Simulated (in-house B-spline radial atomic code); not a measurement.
**Functionals against NIST's ionisation energies down a group: F²⁺ to At²⁺**

Ionisation energies as differences of self-consistent total energies from an all-electron radial atomic-structure program (B-spline basis): all electrons, radial basis limit, scalar-relativistic (one-electron X2C), spin-polarised at highest spin, spherical densities; exact exchange is averaged over the determinants of each configuration. No spin-orbit coupling, Breit or QED terms. NIST's values run from ground level to ground level, so in open shells the differences also hold multiplet and fine-structure energies that spherical high-spin averages miss. For p electrons of heavy elements the spin-orbit part alone reaches an electronvolt or more. Columns give computed minus NIST, in eV; a star marks a semi-empirical value. Species are left out where the tabulated value is theory, is uncertain by more than 0.12 eV, or (13 ions, such as In⁴⁺, Te⁴⁺ and Bi⁴⁺) lies off its series for all methods alike, which flatters the means a little.

| species | shell | NIST (eV) | Hartree-Fock | r2SCAN | B3LYP | HSE06 | TPSSh |
| --- | --- | --- | --- | --- | --- | --- | --- |
| F²⁺ | 2p | 62.71* | -0.35 | +1.48 | +0.48 | +0.40 | +0.69 |
| Cl²⁺ | 3p | 39.80 ± 0.1* | -0.68 | +0.40 | -0.22 | -0.09 | +0.06 |
| Br²⁺ | 4p | 34.87 ± 0.02 | -0.10 | +0.80 | +0.23 | +0.33 | +0.46 |
| I²⁺ | 5p | 29.57 ± 0.03 | +0.40 | +1.17 | +0.70 | +0.79 | +0.85 |
| At²⁺ | 6p | 26.58 ± 0.05* | +1.75 | +2.45 | +2.02 | +2.09 | +2.10 |

**Question.** How do the methods rank, and which species is hardest?

**Answer.** Mean absolute (signed) differences: Hartree-Fock 0.66 (+0.21) eV; B3LYP 0.73 (+0.64) eV; HSE06 0.74 (+0.70) eV; TPSSh 0.83 (+0.83) eV; r2SCAN 1.26 (+1.26) eV. For At²⁺, which loses a 6p electron, the nearest method is off by +1.75 eV, the largest such miss.

Time and hardware: 25 timed runs behind this took 0.24 to 4.2 s of wall time each (median 0.58 s), on one thread (processor not recorded).
